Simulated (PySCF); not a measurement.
Precursor series Zr Cl-CH3. Isolated molecules, 0 K electronic values unless said otherwise. One relaxed conformer stands for each flexible species; it need not be the lowest.

Quantity: redistribution energy (mixed species minus the weighted end members), in kcal/mol.

Level 1: B3LYP-D3(BJ)/def2-TZVP // BP86-D3(BJ)/def2-SVP (PySCF)
Level 2: PBE-D3(BJ)/def2-TZVP // BP86-D3(BJ)/def2-SVP (PySCF)
Level 3: TPSSh-D3(BJ)/def2-TZVP // BP86-D3(BJ)/def2-SVP (PySCF)
Level 4: HF/6-31G* (LANL2DZ on Zr) // BP86-D3(BJ)/def2-SVP (PySCF)

```
species                                     level 1  level 2  level 3  level 4
------------------------------------------  -------  -------  -------  -------
2 of 4 Cl replaced by CH3: [Zr(Cl)2(CH3)2]    -4.67    -3.94    -4.16    -9.86
3 of 4 Cl replaced by CH3: [Zr(Cl)(CH3)3]     -2.84    -2.17    -2.42    -6.78
```
